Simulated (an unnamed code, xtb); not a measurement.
**Two isomers of C6H3ClN2**

Structure X: `N#Cc1ccnc(Cl)c1`, a singlet. Structure Y: `N#Cc1cncc(Cl)c1`, a singlet. Both are isolated molecules in the gas phase, relaxed with PBE0-D3(BJ)/def2-SVP.

X (Å):

```
atom    x (Å)    y (Å)    z (Å)
   C  -3.4310   2.0205   1.1214
   C  -2.3965   1.0313   1.0395
   C  -2.0648   0.4469  -0.1912
   C  -1.0526  -0.5060  -0.2031
   C  -0.7118  -0.3294   2.0357
   C  -1.7073   0.6394   2.1894
  Cl   0.1618  -0.8381   3.4398
   N  -4.2675   2.8195   1.1843
   N  -0.3906  -0.8854   0.8880
   H  -2.5849   0.7322  -1.1061
   H  -0.7601  -0.9887  -1.1413
   H  -1.9321   1.0670   3.1662
```

Y (Å):

```xyz
12

C    -3.0811    2.3603    1.5980
C    -2.2703    1.2595    1.1762
C    -1.5888    1.3061   -0.0511
C    -0.6987   -0.7738    0.2679
C    -1.3375   -0.9140    1.5050
C    -2.1404    0.1174    1.9756
Cl   -1.1255   -2.3525    2.4275
N    -3.7364    3.2550    1.9345
N    -0.8272    0.3118   -0.4833
H    -1.6768    2.1896   -0.6913
H    -0.0642   -1.5830   -0.1093
H    -2.6517    0.0382    2.9360
```

Energies in hartree; the thermal terms are from GFN2-xTB frequencies at re-optimised GFN2-xTB minima (ideal gas, soft modes damped towards free rotors, one conformer each, 298.15 K, 1 atm) and include the zero-point energy:

```
                              X           Y
E, CCSD(T)/def2-SVP  −798.228054  −798.225981
    E, MP2/def2-SVP  −798.140760  −798.136998
  E, MP2/def2-TZVPP  −798.960393  −798.956549
  zero-point energy     0.074643     0.074616
       H(298 K) − E     0.083100     0.083097
       G(298 K) − E     0.041783     0.041726
```

Task: Correct the CCSD(T) difference for the basis set by the MP2 change, then work out ΔE, ΔE₀, ΔH and ΔG for X → Y in kJ/mol (1 Eh = 2625.50 kJ/mol) and the equilibrium ratio [Y]/[X].

Result: 1. Differences Y − X: CCSD(T) +0.002073, MP2 in the small set +0.003762, MP2 in the large set +0.003844 Eh.
2. ΔE = +0.002073 + (+0.003844 − (+0.003762)) = +0.002155 Eh = +5.66 kJ/mol.
3. ΔE₀ = ΔE + ΔZPE = +0.002155 + (−0.000027) Eh = +5.59 kJ/mol.
4. ΔH = ΔE + (−0.000003) Eh = +5.65 kJ/mol.
5. ΔG = ΔE + (−0.000057) Eh = +5.51 kJ/mol, so ΔS = (ΔH − ΔG)/T = +0.5 J/(mol K).
6. kT = 0.9442 mEh, so K = [Y]/[X] = exp(−ΔG/kT) = exp(−2.22) ≈ 0.11.

Structure X is favoured at this temperature. An error of 4 kJ/mol in ΔG would change K by a factor of 5. Mirror images and further conformers aren't counted.

As drawn, both hold the same kinds of bond in the same numbers.

Other levels gave ΔE = +2.2 (GFN2-xTB); +3.7 (HF/STO-3G, GFN2-xTB geometries); +8.3 (r2SCAN-D4/def2-SVP, GFN2-xTB geometries); +7.3 (PBE0-D3(BJ)/def2-SVP); +3.0 (HF/def2-SVP); +9.9 (MP2/def2-SVP); +5.4 (CCSD(T)/def2-SVP) kJ/mol. The correlated steps freeze 13 core orbitals. Programs: unnamed code, xtb 6.7.1.

Wall times with 12 atoms in the input: unnamed code (10 runs), 0.22 to 34 s each. They ran on 4 threads of Arm Neoverse V1. Each time covers all that its run computed. The hosts were shared, so the times are rough. The unnamed code was a development build.
